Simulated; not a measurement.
Gas-phase electronic energies from the program, PBE0-D4/def2-TZVP geometries. CCSD(T)/CBS adds triple-zeta CCSD(T) − MP2 to the extrapolated MP2 energy (def2 sets, frozen cores). This one scheme is used for every species. DFT in def2-TZVPP. B3LYP here is the variant with VWN-RPA as its local correlation; programs differ in this. Each species was taken in one conformer, which may not be the lowest. Close contacts that the SMILES don't draw, and that count in the energies: Cl···Al 2.56 Å in `C[CH]([AlH2])[SiH2]Cl`.

Consider the silylene formation by 1,1-elimination: `C[CH]([AlH2])[SiH2]Cl` → `C[CH2][AlH2]` + `[SiH]Cl`.

Is it downhill or uphill in electronic energy at CCSD(T)/CBS, and by how much? (Best estimate.)

The calculation gave: Uphill: ΔE = +233.5 kJ/mol.

What do these levels give: PBE-D4, ωB97X-V, ωB97M-V, B2PLYP, PBE0, B3LYP, MP2/def2-TZVPP, SCS-MP2/def2-TZVPP, CCSD(T)/def2-TZVPP, MP2/def2-QZVPP, HF/CBS(def2), MP2/CBS(def2)? (Best estimate.)

Computed: PBE-D4 231.9, ωB97X-V 242.1, ωB97M-V 228.9, B2PLYP 215.6, PBE0 231.1, B3LYP 194.4, MP2/def2-TZVPP 249.7, SCS-MP2/def2-TZVPP 232.9, CCSD(T)/def2-TZVPP 227.7, MP2/def2-QZVPP 253.1, HF/CBS(def2) 195.2, MP2/CBS(def2) 255.4 kJ/mol.

Largest T1 diagnostic among the species: 0.013.

The D4 term adds +24.6 kJ/mol with B3LYP and +13.4 kJ/mol with PBE0; it sums over pairs of atoms, weighted by their polarisabilities, and B3LYP, whose exchange is more repulsive, gets the larger term. From PBE to PBE0 (25 % exact exchange), in def2-TZVPP and without D4, ΔE moves by +14.4 kJ/mol. In def2-TZVPP, CCSD(T) changes the Hartree–Fock value by +32.9 kJ/mol (the triples alone add +6.9 kJ/mol) and MP2 changes it by +54.8 kJ/mol.

Wall times of runs on species here (3 to 13 atoms): PBE0-D4/def2-TZVPP single point (3 runs), 0.91 to 4 s each on 2 to 4 threads; wB97X-V/def2-TZVPP single point (3 runs), 2.5 to 10 s each on 2 to 4 threads; CCSD(T)/def2-TZVPP single point (3 runs), 2.2 s to 3.5 min each on 2 to 4 threads; PBE0-D4/def2-TZVP vibrational analysis (2 runs), 11 to 58 s each on 2 threads. The processor was Arm Neoverse V2 (where recorded). Some hosts were shared with other jobs. The program was a development build.
